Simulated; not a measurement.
Consider the cleavage of the Si–Si bond: `[SiH3][SiH]1O[CH2][AlH]1` + `[SiH3][GaH][SH]` → `[SiH3][S][GaH][SiH3]` + `[CH2]1O[SiH2][AlH]1`.

Calculated with an electronic-structure code (gas phase, PBE0-D4/def2-TZVP geometries, no zero-point term in ΔE). CCSD(T)/CBS is the MP2 limit (def2-TZVPP, def2-QZVPP) plus CCSD(T) − MP2 in def2-TZVPP, frozen cores. For Ga outer-core shells are correlated without core-valence functions, which leaves a few kJ/mol of doubt a bond. Scalar relativity is left out up to krypton. Each species was taken in one conformer, which may not be the lowest.

```json
{"level": "HF/def2-QZVPP", "ΔE (kJ/mol)": "-64.1"}
{"level": "CCSD/CBS(def2)", "ΔE (kJ/mol)": "-56.4"}
```

What does CCSD(T)/CBS give? (Best estimate.)

The calculation gave: -55.5 kJ/mol. The listed levels differ from it by -8.6, -0.9 kJ/mol.

Largest T1 diagnostic among the species: 0.014.

From PBE to PBE0 (25 % exact exchange), in def2-TZVPP and without D4, ΔE moves by −6.2 kJ/mol.

CCSD(T)/CBS has its own doubt, a few kJ/mol and more with outer-core shells, so smaller differences from it don't rank the levels.

Wall times of runs on species here (8 to 12 atoms): PBE0-D4/def2-TZVPP single point (4 runs), 3.7 to 7.5 s each; PBE0-D4/def2-TZVP vibrational analysis (3 runs), 2.4 to 2.7 min each. They ran on 2 to 4 threads of various Arm Neoverse and Intel Xeon processors. The hosts were shared with other jobs. The program was a development build.
